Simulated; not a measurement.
Values are calculated unless marked as measured or tabulated.
Np31+, configuration [Kr] 4d10 4f14 5s2 (the NIST ground configuration).

Level of theory: Dirac Kohn-Sham, PBE, spin-unpolarised, spherical densities, finite nucleus; Fermi nuclear charge, rms radius 5.7436 fm (a radial shooting solver on a logarithmic mesh with Libxc functionals).

Energy parts (eV):
total: -773547.62
kinetic: 953557.76
electron-nucleus: -1943896.96
Hartree: 229122.38
exchange-correlation: -12330.80

Orbitals (lengths in bohr, moments of r in powers of bohr; r(max) is where P^2 peaks):
| orbital | occ. | eigenvalue (eV) | r(max) | <r> | small-component weight |
|---|---|---|---|---|---|
| 1s1/2 | 2 | -119662.8 | 0.007972 | 0.01344 | 1.30e-01 |
| 2s1/2 | 2 | -23180.76 | 0.04777 | 0.05560 | 3.09e-02 |
| 2p1/2 | 2 | -22420.71 | 0.03396 | 0.04492 | 3.10e-02 |
| 2p3/2 | 4 | -18378.30 | 0.04302 | 0.05528 | 2.61e-02 |
| 3s1/2 | 2 | -6528.445 | 0.1348 | 0.1446 | 1.06e-02 |
| 3p1/2 | 2 | -6177.633 | 0.1246 | 0.1357 | 1.06e-02 |
| 3p3/2 | 4 | -5240.470 | 0.1425 | 0.1542 | 9.17e-03 |
| 3d3/2 | 4 | -4679.349 | 0.1094 | 0.1328 | 9.06e-03 |
| 3d5/2 | 6 | -4489.749 | 0.1142 | 0.1383 | 8.70e-03 |
| 4s1/2 | 2 | -2303.692 | 0.2987 | 0.3119 | 3.94e-03 |
| 4p1/2 | 2 | -2143.466 | 0.2942 | 0.3095 | 3.85e-03 |
| 4p3/2 | 4 | -1892.381 | 0.3282 | 0.3444 | 3.31e-03 |
| 4d3/2 | 4 | -1635.398 | 0.3150 | 0.3388 | 3.11e-03 |
| 4d5/2 | 6 | -1588.497 | 0.3246 | 0.3488 | 2.98e-03 |
| 4f5/2 | 6 | -1251.268 | 0.2732 | 0.3314 | 2.67e-03 |
| 4f7/2 | 8 | -1238.492 | 0.2773 | 0.3361 | 2.61e-03 |
| 5s1/2 | 2 | -1099.926 | 0.5928 | 0.5998 | 1.57e-03 |

The highest occupied level is 5s1/2 at -1099.9 eV. The electron density at the nucleus is 6.757e+06 e/bohr^3.

The calculation behind this took 0.11 s on one thread (processor not recorded).
